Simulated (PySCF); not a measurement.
Here is a job for PySCF.
```python
from pyscf import gto, scf, dft

mol = gto.M(
    atom='''
Si   -1.19166465   -0.23095990    2.02301811
Si   -0.03341758    0.02370505    0.04868929
Si    0.10752306    2.22717252   -0.77039877
Si   -1.09043303   -1.30241502   -1.56482171
Si    2.13746219   -0.77990483    0.39623217
H    -0.68120631    0.33305210    3.27804815
H    -2.63667065    0.01651455    2.09003842
H     0.75681312    3.09697006    0.21425254
H     0.84425224    2.39088959   -2.02667657
H    -1.23314727    2.77484851   -0.99471470
H    -0.41994199   -1.23485213   -2.86501026
H    -1.13154314   -2.71698256   -1.19395667
H    -2.47539023   -0.88800956   -1.79304612
H     2.84027140   -0.02754564    1.43639541
H     2.16053616   -2.18408267    0.80609118
H     2.96344697   -0.68717164   -0.80948875
''',
    basis='6-31g**',
    spin=1,
    verbose=4,
)

mf = dft.UKS(mol)
mf.xc = 'r2scan'
mf.kernel()
```

Problem. Give the Mulliken (on the basis functions themselves) charges in atom order at the level PySCF with R2SCAN/6-31G**.

Solution. Si1 0.17, Si2 -0.42, Si3 0.31, Si4 0.30, Si5 0.30, H6 -0.05, H7 -0.05, H8 -0.06, H9 -0.06, H10 -0.06, H11 -0.06, H12 -0.06, H13 -0.06, H14 -0.06, H15 -0.06, H16 -0.06

Problem. Give the total energy at the level R2SCAN/6-31G**.

Solution. -1453.8024 Eh

These values belong to the state on which the SCF converged, which isn't shown to be the lowest.
